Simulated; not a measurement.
`[SiH3][SiH]1C[SiH2]O1` + `C#CCO` → `O[SiH]1C[SiH2]O1` + `C#CC[SiH3]`  (formal exchange of groups at the Si–Si bond)

Computed with an electronic-structure code on PBE0-D4/def2-TZVP structures; ΔE is electronic, products minus reactants. CCSD(T)/CBS adds triple-zeta CCSD(T) − MP2 to the extrapolated MP2 energy (def2 sets, frozen cores). This one scheme is used for every species. One conformer a species, not always the lowest.

```tsv
species	CCSD(T)/CBS(def2) energy (Eh)
`[SiH3][SiH]1C[SiH2]O1`	-985.34951
`C#CCO`	-191.65368
`O[SiH]1C[SiH2]O1`	-770.31095
`C#CC[SiH3]`	-406.77430
```

Task: Work out ΔE.

Result: ΔE = (-770.31095) + (-406.77430) − (-985.34951) − (-191.65368) = -0.08206 Eh = -51.5 kcal/mol.

Largest T1 diagnostic among the species: 0.013.

From PBE to PBE0 (25 % exact exchange), in def2-TZVPP and without D4, ΔE moves by −2.2 kcal/mol.

Wall times of runs on species here: PBE0-D4/def2-TZVP vibrational analysis (3 runs), 42 s to 3.9 min each. They ran on 2 to 4 threads of various AMD EPYC and Arm Neoverse processors. Shared hosts; development build.
